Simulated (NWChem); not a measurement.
```tsv
	SMILES	formula	geometry optimised at
A	[SiH3][BeH]	BeSiH4	PBE0/def2-SVP
B	[OH][Sn]([F])([F])[Br]	SnHOBrF2	PBE0/def2-SVP
C	[O+]#[C-]->[Au][I]	CAuIO	PBE0/def2-SVP
D	FBCC=C	C3H6BF	PBE0/def2-SVP
```

Rank by dipole moment, lowest first, as NWChem gives it at BP86/def2-SVP; def2 core potentials past Kr. Flexible species stand in one conformer each, which need not be the lowest.

A (0.31 D), D (0.78 D), B (1.27 D), C (3.16 D)
